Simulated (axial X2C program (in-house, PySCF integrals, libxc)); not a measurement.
Nuclear properties of NaFr⁺

Computed with an in-house all-electron X2C program for linear molecules (integrals from PySCF): two-component X2C with atomic mean-field Coulomb and Gaunt terms, Gaussian nuclei, basis Fr dyall-cv3z, Na dyall-cv3z with contracted cores.

R = 4.480 Å (near the PBE0 minimum at charge 1 of the determinant lowest at the starting distance; the state shown can have its own minimum elsewhere).

Determinant lowest in the PBE0 search, Ω = 1/2 (⟨Sz⟩ = 0.50, ⟨Lz⟩ = 0.00 at PBE0), spin on the atoms Fr 0.11, Na 0.39:

| level | Eeff magnitude (GV/cm) | Ws magnitude Fr (kHz) | A∥/gI Fr (MHz) | qzz Fr (a.u.) | A∥/gI Na (MHz) | qzz Na (a.u.) |
| --- | --- | --- | --- | --- | --- | --- |
| PBE0 | 18.4 | 49.7 | 2470 | -0.60 | 461 | -0.03 |
| HF | 16.8 | 45.3 | 1650 | -0.83 | 429 | -0.04 |
| LDA | 18.1 | 48.8 | 3100 | -0.56 | 512 | -0.02 |
| B3LYP | 18.2 | 49 | 2670 | -0.57 | 533 | -0.02 |
| BP86 | 18.2 | 49.1 | 2800 | -0.58 | 486 | -0.03 |

Determinant 2.37 eV from it at PBE0 and this distance, Ω = 3/2 (⟨Sz⟩ = 0.50, ⟨Lz⟩ = 1.00 at PBE0), spin on the atoms Fr 0.16, Na 0.34:

```
level  Eeff magnitude (GV/cm)  Ws magnitude Fr (kHz)  A∥/gI Fr (MHz)  qzz Fr (a.u.)  A∥/gI Na (MHz)  qzz Na (a.u.)
 PBE0                    1.37                  0.788             -23           0.82            10.2           0.12
   HF                    1.36                  0.936           -14.3           0.82            11.5           0.11
  LDA                    1.52                  0.879           -5.44           0.83            11.1           0.12
B3LYP                   0.654                  0.127            -4.4           0.76            13.7           0.12
 BP86                    1.14                  0.541           -12.9           0.82            10.3           0.11
```

Eeff is the effective electric field on the electron electric dipole moment in this Ω state and Ws the scalar–pseudoscalar constant of the nucleus named (defined with the proton number Z and per Ω); A∥ (defined per Ω) follows by multiplying with gI = μI/(I μN); qzz is the electric field gradient, eQq0 = 234.96 MHz × Q/barn × qzz. The operators were transformed with the bare-nucleus X2C matrices; with these basis sets, hyperfine constants and field gradients can be off by tens of per cent, and where levels differ in sign neither size nor sign is settled.

Problem. With gI(23Na) = 1.4783 (g factors from the IAEA table of nuclear moments by Stone), turn the PBE0 values of the first state into constants in MHz.

Solution. A∥(23Na) = 461 × 1.4783 = 681 MHz.

Each state is one determinant with collinear spin. Unrestricted Hartree–Fock can overshoot spin polarisation at the nuclei. Where Eeff spreads by more than a factor of two the levels disagree and none is to be relied on. The search compared states at one distance, so a state with another bond length can lie lower. PBE0 term energies can be off by some tenths of an eV.

Of two timed runs behind this (inputs of 2 atoms), the shorter took 5.6 s of wall time and the longer 5.8 s, on one thread of Arm Neoverse V1. The hosts were shared, so the times are rough.
